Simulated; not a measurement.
Start from `CB1C=C1` and change one atom or group to get `BrB1C=C1`.

PBE0-D4/def2-TZVP geometries, multiplicity 1.

Scalar relativity is left out up to krypton. Spin–orbit coupling is left out; it splits and shifts lone-pair levels of the heavy atoms by tenths of an eV.

| property | `CB1C=C1` |
| --- | --- |
| zero-point energy (PBE0-D4/def2-TZVP) / kJ/mol | 185.0 |
| HOMO–LUMO gap (B3LYP/def2-TZVPP) / eV | 7.04 |
| HOMO energy (PBE/def2-TZVPP) / eV | -6.24 |
| size of the dipole moment (B3LYP/def2-TZVPP) / D | 0.50 |
| ideal-gas entropy at 298 K and 1 bar (rigid rotor, harmonic PBE0-D4/def2-TZVP) / J/(mol·K) | 297 |
| HOMO–LUMO gap (PBE0/def2-TZVPP) / eV | 7.48 |

Question: What does the change do to each property? (An estimate is asked.)

Answer: the program gave:
| property | `BrB1C=C1` | shift |
| --- | --- | --- |
| zero-point energy (PBE0-D4/def2-TZVP) / kJ/mol | 91.6 | -93.4 |
| HOMO–LUMO gap (B3LYP/def2-TZVPP) / eV | 6.54 | -0.50 |
| HOMO energy (PBE/def2-TZVPP) / eV | -6.32 | -0.08 |
| size of the dipole moment (B3LYP/def2-TZVPP) / D | 2.06 | 1.56 |
| ideal-gas entropy at 298 K and 1 bar (rigid rotor, harmonic PBE0-D4/def2-TZVP) / J/(mol·K) | 285 | -12 |
| HOMO–LUMO gap (PBE0/def2-TZVPP) / eV | 7.00 | -0.48 |

With PBE0 the HOMO falls by 0.05 eV and the LUMO falls by 0.52 eV, so the gap narrows by about 0.47 eV. PBE moves the HOMO by -0.08 eV and ωB97M-V by 0.03 eV. The zero-point energy changes by -93.4 kJ/mol with -9 modes. Dipoles are sizes alone; their direction can turn. Modes under 60 cm⁻¹, often nearly free rotors, make the harmonic entropy too high.

B3LYP here is the variant with VWN-RPA as its local correlation; programs differ in this.

Positive LUMOs are unbound, so they and the gaps depend on the basis.

Wall-clock times of runs on species here (6 to 9 atoms): PBE0-D4/def2-TZVPP single point (2 runs), 1.9 to 2.6 s each; B97M-V/def2-TZVPP single point (2 runs), 5.5 to 8.5 s each; wB97M-V/def2-TZVPP single point (2 runs), 6.5 to 10 s each; PBE0-D4/def2-TZVP relaxation (2 runs), 9.5 to 16 s each; PBE0-D4/def2-TZVP vibrational analysis (2 runs), 82 s each. They ran on 2 threads of Arm Neoverse V1 or Intel Xeon Platinum 8375C. The hosts were shared with other jobs. The program was a development build.
